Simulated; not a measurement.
Consider the formal hydrolysis of a C–F bond: `N=C(Br)CF` + H₂O → `N=C(Br)CO` + H–F.

Calculated with an electronic-structure code (gas phase, PBE0-D4/def2-TZVP geometries, no zero-point term in ΔE). CCSD(T)/CBS adds triple-zeta CCSD(T) − MP2 to the extrapolated MP2 energy (def2 sets, frozen cores). This one scheme is used for every species. DFT in def2-TZVPP. B3LYP here is the variant with VWN-RPA as its local correlation; programs differ in this. For Br outer-core shells are correlated without core-valence functions, which leaves a few kJ/mol of doubt a bond. Scalar relativity is left out up to krypton. Each species was taken in one conformer, which may not be the lowest.

`N=C(Br)CF`:

Cartesian coordinates in Å:
```
N 1.219 0.660 0.746
C 0.158 0.475 0.122
Br -0.984 1.880 -0.534
C -0.316 -0.902 -0.243
F -1.660 -1.052 -0.030
H 1.461 1.639 0.873
H -0.109 -1.079 -1.304
H 0.232 -1.621 0.370
```

H₂O:

Cartesian coordinates in Å:
```
O 0.245 -0.298 0.050
H 0.412 0.631 0.223
H -0.658 -0.333 -0.273
```

`N=C(Br)CO`:

Z-matrix (Å, degrees):
```
C
O 1 1.391
C 1 1.497 2 111.9
H 1 1.098 2 111.2 3 -120.6
H 1 1.098 2 111.1 3 120.6
H 2 0.968 1 106.7 3 0.1
Br 3 1.922 1 113.3 2 180.0
N 3 1.246 1 121.7 2 -0.0
H 8 1.014 3 115.6 1 180.0
```

H–F:

Z-matrix (Å, degrees):
```
F
H 1 0.920
```

```
           level  ΔE (kJ/mol)  difference from CCSD(T)/CBS
          B97M-V        -13.4                          6.6
        B3LYP-D4        -14.4                          5.6
        BHLYP-D4        -14.8                          5.2
        PBE-QIDH        -23.2                         -3.2
             PBE        -17.2                          2.8
            BLYP         -8.3                         11.7
            PBE0        -19.5                          0.5
           B3LYP        -11.5                          8.5
CCSD(T)/def2-SVP        -16.7                          3.3
  MP2/def2-TZVPP        -25.1                         -5.1
     CCSD(T)/CBS        -20.0                            0
```

Largest T1 diagnostic among the species: 0.011.

At CCSD(T), def2-SVP lies +3.3 kJ/mol from the extrapolated value and def2-TZVPP +0.7 kJ/mol. Leaving LDA and LC-ωPBE aside and taking each functional with its dispersion term where it has one, the values, not all of them listed here, spread over 10.7 kJ/mol, from PBE-QIDH to BLYP-D4. LDA lies −12.1 kJ/mol from PBE without D4. From BLYP to BHLYP (50 % exact exchange), in def2-TZVPP and without D4, ΔE moves by −4.5 kJ/mol.

CCSD(T)/CBS has its own doubt, a few kJ/mol and more with outer-core shells, so smaller differences from it don't rank the levels.

Wall times of runs on species here (2 to 9 atoms): BLYP-D4/def2-TZVPP single point (4 runs), 0.15 to 2.3 s each on 2 to 4 threads; BHLYP-D4/def2-TZVPP single point (4 runs), 0.2 to 3.5 s each on 2 to 4 threads; LC-wPBE/def2-TZVPP single point (2 runs), 1.6 to 2.8 s each on 4 threads; CCSD(T)/def2-SVP single point (4 runs), 0.15 to 10 s each on 2 to 4 threads; PBE0-D4/def2-TZVP relaxation (4 runs), 0.76 to 28 s each on 2 to 4 threads; CCSD(T)/def2-TZVPP single point (4 runs), 0.25 s to 3.6 min each on 2 to 4 threads. They ran on AMD EPYC 7R13 or Arm Neoverse V1 (where recorded). Some hosts were shared, and the program was a development build.
